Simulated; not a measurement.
Born–Oppenheimer molecular dynamics of Cl$_{2}$GeH$_{6}$OSi (11 atoms, charge 0, multiplicity 1). It starts at the highest image of a converged band. Of that band: Neighbouring images differ by up to 1.5 eV, so the band resolves the path poorly. A vibrational analysis at the climbing image gives one clearly imaginary mode, 1184i cm⁻¹: a first-order saddle point.

These are results of an electronic-structure code, RKS PBE/def2-SVP, not measurements.

| Item | Value |
| --- | --- |
| ensemble | NVE (velocity Verlet) |
| time step | 0.5 fs |
| steps asked | 200 |
| starting velocities drawn for | 300 K |
| seed | 8984 |

Frames 5 fs apart, positions in Å.

Velocities at 20 fs (Å/ps):

```
Ge -0.37 -4.59 -2.36
H 13.05 34.40 55.07
Cl 0.77 1.78 3.33
H 28.78 31.63 27.31
Cl -2.86 0.54 -0.22
O 2.01 4.46 -4.29
Si 0.03 1.17 -0.52
H 6.47 -4.40 20.96
H -8.80 16.14 1.93
H -0.64 9.05 -1.71
H 28.79 58.75 39.93
```

```xyz
11
Properties=species:S:1:pos:R:3 time_fs=20 energy_less_start_eV=-0.551 T=774
Ge 0.159 -0.139 -0.101
H 0.986 0.630 1.938
Cl 1.852 0.941 -1.035
H -1.022 0.659 0.416
Cl -0.620 -1.413 -1.725
O 0.509 -1.726 0.995
Si 0.253 -3.438 0.895
H 1.348 -4.073 -0.054
H 0.455 -4.008 2.341
H -1.145 -3.800 0.423
H 1.009 -0.125 1.989
11
Properties=species:S:1:pos:R:3 time_fs=25 energy_less_start_eV=-0.894 T=1069
Ge 0.158 -0.166 -0.112
H 1.065 0.899 2.226
Cl 1.853 0.949 -1.017
H -0.865 0.837 0.560
Cl -0.635 -1.409 -1.727
O 0.517 -1.696 0.969
Si 0.256 -3.429 0.892
H 1.308 -4.068 0.098
H 0.403 -3.890 2.283
H -1.124 -3.752 0.417
H 1.161 0.094 2.214
11
Properties=species:S:1:pos:R:3 time_fs=30 energy_less_start_eV=-1.084 T=1232
Ge 0.158 -0.201 -0.122
H 1.178 1.114 2.534
Cl 1.851 0.953 -0.994
H -0.630 0.922 0.640
Cl -0.652 -1.402 -1.732
O 0.523 -1.652 0.936
Si 0.259 -3.402 0.889
H 1.330 -4.119 0.159
H 0.353 -3.787 2.318
H -1.111 -3.718 0.388
H 1.305 0.381 2.473
11
Properties=species:S:1:pos:R:3 time_fs=35 energy_less_start_eV=-1.018 T=1175
Ge 0.160 -0.239 -0.131
H 1.302 1.369 2.850
Cl 1.846 0.953 -0.969
H -0.423 0.894 0.661
Cl -0.671 -1.392 -1.741
O 0.528 -1.609 0.901
Si 0.263 -3.358 0.887
H 1.387 -4.180 0.142
H 0.307 -3.707 2.409
H -1.106 -3.698 0.329
H 1.454 0.625 2.750
11
Properties=species:S:1:pos:R:3 time_fs=40 energy_less_start_eV=-1.065 T=1216
Ge 0.167 -0.277 -0.141
H 1.428 1.631 3.169
Cl 1.839 0.949 -0.942
H -0.405 0.882 0.723
Cl -0.695 -1.381 -1.754
O 0.537 -1.590 0.875
Si 0.271 -3.307 0.890
H 1.305 -4.097 0.201
H 0.261 -3.608 2.333
H -1.049 -3.663 0.279
H 1.603 0.859 3.031
11
Properties=species:S:1:pos:R:3 time_fs=45 energy_less_start_eV=-1.151 T=1290
Ge 0.175 -0.308 -0.153
H 1.568 1.840 3.477
Cl 1.831 0.940 -0.915
H -0.530 0.789 0.736
Cl -0.722 -1.368 -1.773
O 0.556 -1.602 0.870
Si 0.278 -3.246 0.894
H 1.321 -4.021 0.208
H 0.221 -3.553 2.333
H -1.008 -3.612 0.234
H 1.738 1.141 3.324
11
Properties=species:S:1:pos:R:3 time_fs=50 energy_less_start_eV=-1.133 T=1274
Ge 0.184 -0.330 -0.167
H 1.696 2.102 3.795
Cl 1.821 0.928 -0.888
H -0.720 0.590 0.645
Cl -0.753 -1.354 -1.797
O 0.590 -1.626 0.885
Si 0.281 -3.190 0.899
H 1.445 -3.979 0.177
H 0.189 -3.557 2.415
H -1.013 -3.551 0.196
H 1.885 1.368 3.605
11
Properties=species:S:1:pos:R:3 time_fs=55 energy_less_start_eV=-1.159 T=1297
Ge 0.192 -0.347 -0.183
H 1.827 2.347 4.110
Cl 1.811 0.912 -0.859
H -0.960 0.425 0.531
Cl -0.785 -1.340 -1.825
O 0.643 -1.621 0.912
Si 0.285 -3.166 0.907
H 1.428 -3.859 0.253
H 0.174 -3.566 2.333
H -0.997 -3.479 0.196
H 2.028 1.613 3.887
11
Properties=species:S:1:pos:R:3 time_fs=60 energy_less_start_eV=-1.170 T=1307
Ge 0.196 -0.360 -0.200
H 1.967 2.557 4.412
Cl 1.800 0.895 -0.830
H -1.108 0.313 0.397
Cl -0.817 -1.326 -1.857
O 0.711 -1.573 0.946
Si 0.285 -3.171 0.916
H 1.433 -3.830 0.302
H 0.152 -3.624 2.307
H -0.996 -3.416 0.201
H 2.161 1.890 4.180
11
Properties=species:S:1:pos:R:3 time_fs=65 energy_less_start_eV=-1.091 T=1239
Ge 0.194 -0.371 -0.216
H 2.091 2.822 4.733
Cl 1.791 0.879 -0.801
H -1.086 0.275 0.274
Cl -0.848 -1.314 -1.892
O 0.786 -1.510 0.984
Si 0.284 -3.184 0.927
H 1.503 -3.934 0.271
H 0.118 -3.709 2.387
H -1.022 -3.368 0.185
H 2.310 2.111 4.453
11
Properties=species:S:1:pos:R:3 time_fs=70 energy_less_start_eV=-1.077 T=1225
Ge 0.189 -0.382 -0.233
H 2.225 3.051 5.042
Cl 1.786 0.865 -0.773
H -1.046 0.393 0.264
Cl -0.875 -1.303 -1.930
O 0.856 -1.467 1.022
Si 0.293 -3.198 0.942
H 1.388 -3.985 0.295
H 0.104 -3.712 2.327
H -0.999 -3.314 0.188
H 2.449 2.369 4.738
11
Properties=species:S:1:pos:R:3 time_fs=75 energy_less_start_eV=-0.896 T=1071
Ge 0.178 -0.393 -0.248
H 2.364 3.269 5.343
Cl 1.785 0.855 -0.749
H -0.961 0.568 0.335
Cl -0.898 -1.293 -1.968
O 0.910 -1.456 1.051
Si 0.308 -3.200 0.959
H 1.276 -4.052 0.286
H 0.090 -3.687 2.319
H -0.967 -3.248 0.196
H 2.582 2.638 5.030
```

Of the whole run (100 fs, mean temperature of the second half 1162 K): The conserved energy stayed within 0.13 meV per atom of its start (net change -0.033 meV per atom), so the integration is sound. The kinetic energy rose, since the run started high on the potential surface and went downhill. It ends in pieces (Cl2GeH4OSi + H2), so much of that is their flight and rotation, not heat. A run of 0.1 ps of so small a system gives no equilibrium averages. The orbitals stay closed-shell, which can raise the energy where a bond breaks towards radicals; this wasn't checked here.

Run time: 3.2 min on 4 threads of Intel(R) Xeon(R) Platinum 8488C (Sapphire Rapids) (shared host), peak memory 0.22 GiB.
